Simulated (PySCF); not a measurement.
Some computed properties have been withheld. Give your best values.

Compound: C5H7ClN2Si.
SMILES: `N#CC(C#N)[C@@H](Cl)C[SiH3]`

Conformer (atom-mapped SMILES and torsion angles): `[N:1]#[C:2][CH:3]([C:4]#[N:5])[C@@H:6]([Cl:7])[CH2:8][SiH3:9]`: C2–C3–C6–Cl7 173°, C3–C6–C8–Si9 -174°.

```json
{"property": "point group of the GFN2-xTB geometry", "level": "GFN2-xTB", "value": "?"}
{"property": "rotational constants A, B, C of the GFN2-xTB geometry", "level": "GFN2-xTB", "value": "?"}
{"property": "dipole moment", "level": "CAM-B3LYP/def2-SVPD", "value": "?"}
{"property": "HOMO energy", "level": "CAM-B3LYP/def2-SVPD", "value": "?"}
{"property": "LUMO energy", "level": "CAM-B3LYP/def2-SVPD", "value": "0.14 eV"}
{"property": "lowest singlet excitation", "level": "TDDFT CAM-B3LYP/def2-SVPD", "value": "7.20 eV (172 nm, f = 0.000)"}
{"property": "strongest line among the 8 lowest singlet transitions", "level": "TDDFT CAM-B3LYP/def2-SVPD", "value": "?"}
{"property": "lowest triplet excitation (Tamm–Dancoff)", "level": "TDA CAM-B3LYP/def2-SVPD", "value": "6.38 eV"}
{"property": "static isotropic polarisability", "level": "CAM-B3LYP/def2-SVPD", "value": "?"}
{"property": "electronic spatial extent ⟨r²⟩ about the centre of nuclear charge", "level": "CAM-B3LYP/def2-SVPD", "value": "?"}
```

The electronic properties come from PySCF, for the isolated species, density fitting.

Give the strongest line among the 8 lowest singlet transitions.

S6 at 8.06 eV (154 nm, f = 0.006).

Give the electronic spatial extent ⟨r²⟩ about the centre of nuclear charge.

1800 bohr².

The dipole moment?

3.23 D.

Give the HOMO energy.

-10.77 eV.

What is the static isotropic polarisability?

102.4 au.

What are the rotational constants A, B, C of the GFN2-xTB geometry?

1.471, 0.807, 0.663 GHz.

Give the point group of the GFN2-xTB geometry.

C1.

No computed singlet falls in the visible range (750 to 380 nm, 1.65 to 3.26 eV); S1 lies 3.94 eV above its blue end. The rotational constants make it an asymmetric top with κ = (2B − A − C)/(A − C) = -0.64, nearer the prolate limit (−1). With B = h/(8π²I), that is 505.379 GHz u Å² over I, the principal moments of inertia are 343.5, 626.5 and 762.4 u Å² (most abundant isotopes); the inertial defect Ic − Ia − Ib is -207.6 u Å² (zero for a rigid planar frame, negative otherwise). In wavenumbers S1 is 58100 cm⁻¹ (1 eV = 8065.54 cm⁻¹). The polarisability is 15.18 Å³ as a volume (1 au = 0.148185 Å³), or 1.25 au for each of the 82 electrons. The principal polarisabilities are 90.5, 104.3 and 112.5 au; their mean is the isotropic value.

One conformer stands for the species.

Timing: the TDDFT CAM-B3LYP/def2-SVPD run behind this (16 atoms in its input) took 2.7 min of wall time on one thread of Arm Neoverse N1, with a peak memory of 1.2 GiB. The host was shared, so the time is rough.
